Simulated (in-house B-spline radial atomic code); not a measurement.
The outermost shell (largest non-relativistic mean radius) with and without relativity; Dirac values are averaged over j. Computed with a B-spline radial code for spherical atoms: non-relativistic Hartree-Fock and Dirac-Hartree-Fock, averages of the configuration (point nuclei without relativity, finite nuclei with it).

| ion | configuration | outermost shell | radius non-relativistic (bohr) | radius Dirac (bohr) | radius change (%) | level non-relativistic (eV) | level Dirac (eV) |
| --- | --- | --- | --- | --- | --- | --- | --- |
| Ac+ | [Rn] 7s2 | 7s | 4.521 | 4.1095 | -9.1009 | -9.679 | -10.698 |
| Th+ | [Rn] 6d1 7s2 | 7s | 4.3245 | 3.8783 | -10.317 | -10.187 | -11.531 |
| Pa+ | [Rn] 5f2 7s2 | 7s | 4.3992 | 3.9416 | -10.401 | -9.950 | -11.175 |
| U+ | [Rn] 5f3 7s2 | 7s | 4.3474 | 3.8741 | -10.886 | -10.069 | -11.374 |
| Np+ | [Rn] 5f4 6d1 7s1 | ? | ? | ? | ? | ? | ? |
| Pu+ | [Rn] 5f6 7s1 | 7s | 4.6254 | 4.0062 | -13.388 | -9.234 | -10.737 |
| Am+ | [Rn] 5f7 7s1 | 7s | 4.5827 | 3.9513 | -13.779 | -9.318 | -10.883 |
| Cm+ | [Rn] 5f7 7s2 | 7s | 4.1744 | 3.6475 | -12.622 | -10.486 | -12.093 |
| Bk+ | [Rn] 5f9 7s1 | ? | ? | ? | ? | ? | ? |
| Cf+ | [Rn] 5f10 7s1 | 7s | 4.4677 | 3.7971 | -15.01 | -9.553 | -11.321 |
| Es+ | [Rn] 5f11 7s1 | 7s | 4.4328 | 3.7483 | -15.441 | -9.627 | -11.468 |
| Fm+ | [Rn] 5f12 7s1 | ? | ? | ? | ? | ? | ? |
| Md+ | [Rn] 5f13 7s1 | 7s | 4.3671 | 3.6536 | -16.339 | -9.768 | -11.767 |
| No+ | [Rn] 5f14 7s1 | 7s | 4.3361 | 3.6073 | -16.807 | -9.836 | -11.919 |
| Lr+ | [Rn] 5f14 7s2 | 7s | 3.9452 | 3.3248 | -15.726 | -11.091 | -13.297 |

(1) Fill in the row of Np+.

(2) Fill in the row of Bk+.

(3) Fill in the row of Fm+.

(4) Which member changes most?

Answers

(1) outermost shell: 7s; radius non-relativistic (bohr): 4.5001; radius Dirac (bohr): 3.8993; radius change (%): -13.35; level non-relativistic (eV): -9.569; level Dirac (eV): -11.254.

(2) outermost shell: 7s; radius non-relativistic (bohr): 4.5041; radius Dirac (bohr): 3.847; radius change (%): -14.591; level non-relativistic (eV): -9.477; level Dirac (eV): -11.175.

(3) outermost shell: 7s; radius non-relativistic (bohr): 4.3993; radius Dirac (bohr): 3.7005; radius change (%): -15.883; level non-relativistic (eV): -9.698; level Dirac (eV): -11.617.

(4) Nobelium (No+): its 7s shell contracts by 16.8 %.

Cost: 30 timed runs behind this took 0.12 to 3.4 s of wall time each (median 1.1 s), on one thread (processor not recorded).
